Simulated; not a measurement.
Valence configurations of the einsteinium ion Es+ (all share [Rn]). Calculated with a radial shooting solver on a logarithmic mesh with Libxc functionals: scalar-relativistic Kohn-Sham, PBEsol, spin-polarised, spherical densities, finite nucleus; open shells are filled with parallel spins first (spin-orbit coupling, left out, can overturn this in heavy ions); Fermi nuclear charge, rms radius 5.85 fm (estimated from 0.836 A^(1/3) + 0.57 fm). Energies are relative to 5f11 7s1; eigenvalues in eV for spin up.

valence,E (eV),moment (Bohr magnetons),e(5f),e(6d),e(7p),e(7s)
5f11 7s1,0.000,4,-12.041,-,-,-9.870
5f12,0.885,2,-6.824,-,-,-
5f11 6d0.5 7s0.5,1.554,4,-11.530,-6.442,-,-9.567
5f11 6d1,3.121,4,-11.050,-6.128,-,-
5f10 7s2,3.216,4,-18.100,-,-,-11.058
5f11 7p1,4.476,4,-13.760,-,-6.327,-
5f10 6d1 7s1,4.737,6,-16.658,-8.312,-,-10.927
5f9 6d2 7s1,11.850,8,-21.339,-9.695,-,-11.733
5f8 6d2 7s2,22.232,8,-27.933,-11.827,-,-12.773
5f8 6d2 7s1 7p1,26.434,10,-29.389,-13.226,-7.777,-14.069

NIST lists [Rn] 5f11 7s1 as the ground configuration; this level of theory agrees among the configurations tried. The energies are those of spherical high-spin densities, not of single terms.

Run times: 10 timed runs behind this needed 0.35 to 0.36 s of wall time each (median 0.35 s), on one thread (processor not recorded).
